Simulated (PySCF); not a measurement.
The aim was a calculation of CH5ClGe (SMILES [CH3][GeH2][Cl]), singlet, geometry from GFN2-xTB with CASSCF(6,8)/6-31G run with PySCF.

Input for PySCF:
```python
from pyscf import gto, scf, mcscf
import numpy

mol = gto.M(
    atom='''
Ge   -0.011316    0.514277    0.202066
C    -1.931861    0.071769    0.190659
Cl    1.060266   -1.137245   -0.533968
H     0.322362    1.696816   -0.678647
H     0.513191    0.810147    1.588698
H    -2.119883   -0.799283    0.814207
H    -2.529413    0.897860    0.564003
H    -2.257498   -0.159866   -0.820875
''',
    basis='6-31g',
    charge=0,
    spin=0,
    verbose=3,
)

mf = scf.RHF(mol)
mf.kernel()
mc = mcscf.CASSCF(mf, 8, 6)
mc.fix_spin_(ss=0.0)
mc.max_cycle_macro = 1
mc.kernel()
occ = numpy.linalg.eigvalsh(mc.fcisolver.make_rdm1(mc.ci, mc.ncas, mc.nelecas))[::-1]
ss = mc.fcisolver.spin_square(mc.ci, mc.ncas, mc.nelecas)[0]
print('natural occupations', occ.round(4), ' <S^2>', round(ss, 4))
```

Output, abridged:

```
converged SCF energy = -2575.28094950496
CASSCF energy = -2575.29257668173
CASCI E = -2575.29257668173  E(CI) = -7.88656809619170  S^2 = 0.0000000
natural occupations [1.9960e+00 1.9949e+00 1.9864e+00 1.3900e-02 4.7000e-03 3.5000e-03
 4.0000e-04 0.0000e+00]  <S^2> 0.0
```

Problem. Find the mistake and give the fix.

Solution. max_cycle_macro is too small. The run doesn't converge, though the lines shown give no warning: it stops after one macro iteration at -2575.29258 Eh, with `mc.converged` False. Mend: leave the default.
```diff
 mc.fix_spin_(ss=0.0)
-mc.max_cycle_macro = 1
 mc.kernel()
```
The mended run converges to -2575.31659 Eh.
